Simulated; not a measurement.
Cartesian coordinates (Å):
```xyz
5

O      2.5617    -0.6816     0.0492
C      1.4825    -0.9775     0.1559
B     -1.3490     0.5411    -0.0657
O     -0.7049     1.5245    -0.3056
H     -1.9904    -0.4065     0.1663
```
Charge +1, spin multiplicity 2.

Method: the program with frozen-core CCSD(T)/cc-pVTZ // B3LYP-D3(BJ)/def2-TZVP. The geometry is that of the parent before the electron was removed.

The HF energy comes out as -212.56813 Ha and the MP2 correlation energy is -0.60488 Ha.

### Question
Estimate the CCSD correlation energy, the (T) correction, the total energy and the T1 diagnostic.

### Answer

The CCSD correlation energy is -0.62897 Ha. The (T) correction comes out as -0.02669 Ha. The CCSD(T) total energy comes out as -213.22379 Ha and the T1 diagnostic is 0.034.
